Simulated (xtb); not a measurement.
The xtb input:
```
$ xtb mol.xyz --gfn 2 --ohess --json

# file mol.xyz
4

N     -1.09019945     0.19550444     0.26322046
C      0.04813358    -0.04939770     0.01378604
O      1.14545157    -0.10550804    -0.33882666
H     -1.82101787    -0.22808056     0.78535375
```

Q: What does this run give for the total energy at the end of the optimisation, zero-point energy?

A: 
```yaml
total_energy_at_the_end_of_the_optimisation: -9.6387 Eh
zero_point_energy: 13.3 kcal/mol
```
